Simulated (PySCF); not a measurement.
**Polarisability and C₆ of U⁸⁴⁺ (uranium, charge +84)**

[He] 2s2 2p4, high-spin 3P determinant. Calculation: PySCF 2.14, in an even-tempered Gaussian basis (17 s from 70 bohr⁻², ratio 2.2; 10 p from 91 bohr⁻², ratio 2.2; 5 d from 350 bohr⁻², ratio 2.4; 5 f from 520 bohr⁻², ratio 2.4; 4 g from 780 bohr⁻², ratio 2.4); no relativity, point nucleus. Coupled (time-dependent) response in atomic units; α is the mean over directions.

```json
{"method": "UHF", "mean α (bohr³)": "0.0001110", "α xx, yy, zz": "0.0001603, 1.228e-05, 0.0001603", "C₆ (like pair)": "2.397e-07", "S(−4)": "4.356e-07"}
{"method": "PBE0", "mean α (bohr³)": "0.0001096", "α xx, yy, zz": "0.0001583, 1.231e-05, 0.0001583", "C₆ (like pair)": "2.335e-07", "S(−4)": "4.456e-07"}
```

S(−4) is the Cauchy moment in α(ω) = α(0) + S(−4) ω² + …

Spin-orbit coupling is absent.

α(iu) at PBE0:

```csv
u (hartree),α(iu) (bohr³)
0,0.0001096
3.00,0.0001058
6.00,9.586e-05
12.0,7.089e-05
18.0,5.132e-05
24.0,3.879e-05
30.0,3.097e-05
45.0,2.133e-05
60.0,1.734e-05
90.0,1.420e-05
150,1.224e-05
```

A single London oscillator, α(iu) = α/(1 + u²/ω²), gives C₆ = (3/4) ω α². Matching the computed C₆ needs ω = 4 × 2.335e-07 / (3 × 0.0001096²) = 25.9 hartree.

For an ion, C₆ is the dispersion term alone; charge-induced terms of lower order in 1/R come first.

The components differ because the open shell of this determinant is not spherical; for a pure term their mean is the scalar polarisability.

A non-relativistic calculation at this Z misses sizeable relativistic shifts. Spin-orbit coupling is strong in this species (close to jj coupling), so the high-spin LS determinant is a model state, not a physical level.
